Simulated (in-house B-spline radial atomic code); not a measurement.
RPA and G0W0 on B3LYP (VWN-RPA): Pa VI (Pa5+)

Configuration [Xe] 4f14 5d10 6s2 6p6, mean-field start B3LYP (VWN-RPA). Computed with a B-spline radial code for spherical atoms: all electrons, scalar-relativistic (spin-free one-electron X2C), finite nucleus, each spin shell either full or empty, empty states to l = 9 with an (l + 1/2)⁻⁴ tail; G0W0 by contour deformation at full frequency.

Without the two-electron picture change, the correlation of inner shells comes somewhat too large for so heavy an element.

Spin-orbit coupling, left out, splits p levels strongly here.

Command:
```bash
python run_gw.py task.json out
```
Settings (radii: box in bohr, nucleus in fm):
```
Z                        91
electrons                86
configuration            [Xe] 4f14 5d10 6s2 6p6
hamiltonian              x2c
method                   b3lyp
lmax                     9
rms_radius               5.69952
spin_polarised           False
box_radius               10.43
intervals                66
```

Time taken, with all properties: 8.9 s on 1 thread of Arm Neoverse N1 (shared host).

Energies (hartree):

```tsv
term	value
mean-field total	-27211.12751
Hartree-Fock functional on these orbitals	-27203.53361
direct second order	-8.7823
second-order exchange	2.1626
SOSEX correction	2.0533
```

(1) What is the RPA correlation energy, and what remains with SOSEX?

Quasi-particle levels (eV):

```json
{"level": "6p", "occupied": "yes", "mean field": "-71.56", "Σx - vxc": "-4.35", "Σc": "?", "QP weight": "?", "G0W0": "?"}
{"level": "5d", "occupied": "yes", "mean field": "-150.11", "Σx - vxc": "-10.28", "Σc": "1.49", "QP weight": "0.886", "G0W0": "-158.90"}
{"level": "5f", "occupied": "no", "mean field": "-50.84", "Σx - vxc": "9.79", "Σc": "-4.43", "QP weight": "0.941", "G0W0": "-45.48"}
```

G0W0 = mean field + (Σx - vxc) + Σc, with Σc (partial-wave tail included) taken at the quasi-particle energy. Only the outer levels were computed. Levels of low weight are left out.

(2) Where does G0W0 put 6p?

Results:

(1) RPA gives -7.8241 hartree (-2.48 eV per electron); RPA + SOSEX gives -5.7708, and the second-order doubles -6.6197 hartree (no singles). SOSEX takes back 26 % of the RPA value.

(2) At -76.90 eV, with Σc = -0.99 eV and a quasi-particle weight of 0.943. The tabulated removal energy is 72 ± 2 eV (NIST, tabulated theory); the calculation leaves out spin-orbit coupling, Breit and QED terms, and what these don't explain is the method's own error.
